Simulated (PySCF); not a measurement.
Isomers of C3H11FSi2, one GFN2-xTB conformer each. Single-point energies are computed at PBE0/pcSseg-1 (PySCF, gas phase, no added dispersion term), electronic only.

Question: Rank them by PBE0/pcSseg-1 energy, lowest first (kcal/mol).
A. `[CH3:1][C@@H:2]([CH2:3][F:4])[SiH2:5][SiH3:6]` with C1–C2–C3–F4 69°, C1–C2–Si5–Si6 -56°
B. `[CH3:1][CH2:2][SiH2:3][C@@H:4]([F:5])[SiH3:6]` with C1–C2–Si3–C4 179°, C2–Si3–C4–F5 -69°
C. `[F:1][CH2:2][SiH2:3][CH2:4][CH2:5][SiH3:6]` with F1–C2–Si3–C4 -55°, C2–Si3–C4–C5 180°, Si3–C4–C5–Si6 -179°
D. `[CH3:1][C@H:2]([F:3])[CH:4]([SiH3:5])[SiH3:6]` with C1–C2–C4–Si5 63°

Answer: D (0.0), A (0.7), C (4.9), B (5.6).

Neighbours under 2.5 kcal/mol apart (C[C@H](F)C([SiH3])[SiH3] and C[C@@H](CF)[SiH2][SiH3]; FC[SiH2]CC[SiH3] and CC[SiH2][C@@H](F)[SiH3]) can change places with a better method, another conformer or zero-point energy. GFN2-xTB itself gives, in the same order: 0.0, 7.9, 12.1, 12.3. Both levels put the same isomer lowest; measured from each level's own lowest isomer, the values differ by up to 7.2 kcal/mol (C[C@@H](CF)[SiH2][SiH3]: 7.9 against 0.7).

Which frontier levels, dipoles and rotational constants go with these structures?

| SMILES | HOMO (eV, PBE0/pcSseg-1) | LUMO (eV) | dipole (D) | A, B, C (MHz) |
| --- | --- | --- | --- | --- |
| C[C@H](F)C([SiH3])[SiH3] | -8.60 | 0.44 | 1.40 | 2352, 1742, 1253 |
| C[C@@H](CF)[SiH2][SiH3] | -8.24 | 0.11 | 1.91 | 2707, 1517, 1298 |
| FC[SiH2]CC[SiH3] | -7.87 | 0.50 | 1.66 | 5170, 744.0, 678.3 |
| CC[SiH2][C@@H](F)[SiH3] | -8.04 | 0.51 | 1.49 | 3340, 1133, 1011 |

Timing: 4 timed runs behind this (PBE0/pcSseg-1 NMR shielding; inputs of 17 atoms) took 20 to 36 s of wall time each, on one thread of Arm Neoverse N1 or Arm Neoverse V1 (where recorded). Some hosts were shared with other jobs, which can slow a run.
